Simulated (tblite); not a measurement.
Species: C3H14N2SSi2.
Geometry (GFN2-xTB, Å), atoms numbered from 1 in this order:
```xyz
22
C3H14N2SSi2 angstrom
C      4.7490   -0.9919   -0.1633
S      3.1052   -1.2921   -0.8744
Si     2.0044    0.1626    0.2453
N      0.3936    0.0163   -0.3045
Si    -0.8874    1.1166    0.0761
N     -2.3445    0.2744   -0.2478
C     -2.5398   -1.1009    0.1446
C     -3.5895    0.9887   -0.3582
H      5.4372   -1.6741   -0.6506
H      5.0450    0.0348   -0.3538
H      4.7256   -1.1861    0.9044
H      2.1112   -0.1696    1.6659
H      2.6038    1.4736   -0.0086
H      0.2378   -0.5796   -1.1016
H     -0.6174    1.5137    1.4645
H     -0.9010    2.2928   -0.7963
H     -3.0626   -1.1746    1.1057
H     -3.1409   -1.6175   -0.6097
H     -1.5782   -1.5980    0.2340
H     -3.4013    2.0039   -0.6952
H     -4.2422    0.4905   -1.0807
H     -4.1185    1.0360    0.6018
```

Method: GFN2-xTB as coded in tblite; computed harmonic values from a numerical Hessian at the method's own geometry, unscaled. Errors from tens to a few hundred cm⁻¹ against measured bands are possible. Modes of hydrogen on silicon can be 10 to 20 % off. One conformer, not necessarily the lowest.

Harmonic wavenumbers (cm⁻¹): 29.1, 36.9, 54.5, 58.8, 97.3, 124.5, 141.6, 160.3, 184.8, 204.9, 221.5, 274.3, 300.4, 355.8, 389.9, 506.5, 527.4, 540.2, 569.8, 604.7, 689.3, 720.7, 734.9, 753.9, 793.1, 806.0, 825.3, 948.9, 960.3, 999.1, 1041.7, 1055.8, 1090.5, 1128.6, 1185.0, 1208.4, 1313.3, 1323.6, 1414.5, 1426.4, 1458.0, 1462.7, 1479.5, 1489.3, 1500.2, 1510.7, 2194.4, 2222.6, 2250.0, 2264.3, 2890.9, 2898.0, 2945.0, 2950.4, 3030.2, 3033.4, 3043.2, 3044.6, 3059.7, 3473.3.

A = 3698, B = 413.5, C = 388.6 MHz; mass 166.042 u (most abundant isotopes); point group C1, symmetry number 1.

**Question.** What is the zero-point energy?

**Answer.** Half the sum of the wavenumbers: 37001 cm⁻¹ = 442.64 kJ/mol.

**Question.** What is S at 400 K and 1 bar for an ideal gas of classical rigid rotors and harmonic oscillators?

**Answer.** Translation 178.72, rotation 131.99, vibration 263.42: S = 574.1 J/(mol K).

**Question.** And Cp and H(400 K) − H(0)?

**Answer.** Cp = 253.84 J/(mol K), of which vibrations give 220.58 (their classical limit is 60 R = 498.9); H(400 K) − H(0) = 63.08 kJ/mol without the zero-point energy, 49.78 from vibrations.

**Question.** What must be added to the electronic energy to get the Gibbs energy at 400 K and 1 bar?

**Answer.** ZPE + [H(400 K) − H(0)] − T·S = 442.64 + 63.08 − 229.65 = 276.07 kJ/mol.

**Question.** Which modes carry the vibrational entropy at 400 K?

**Answer.** 29.1 cm⁻¹: 27.08; 36.9 cm⁻¹: 25.11; 54.5 cm⁻¹: 21.88; 58.8 cm⁻¹: 21.25; 97.3 cm⁻¹: 17.09; 124.5 cm⁻¹: 15.06 J/(mol K); the other 54 give 135.95 together.

**Question.** Blend soft modes into free rotors: weight 1/[1 + (100 cm⁻¹/ν̃)⁴] for the oscillator and the rest for a rotor with moment μB/(μ + B), μ = h/(8π²ν), B = 10⁻⁴⁴ kg m². What vibrational entropy results?

**Answer.** 232.45 J/(mol K) in place of 263.42, which changes −T·S at 400 K by +12.39 kJ/mol.

Hindered rotation and anharmonicity are outside this model. Other conformers, if any are populated, would add a mixing term that is left out. The structure is chiral; the term R ln 2 for an equal mix with its mirror image is left out.

The GFN2-xTB harmonic vibrations run behind this (22 atoms in its input) took 4 s of wall time on one thread of Intel Xeon at 2.5 GHz. The host was shared, so the time is rough.
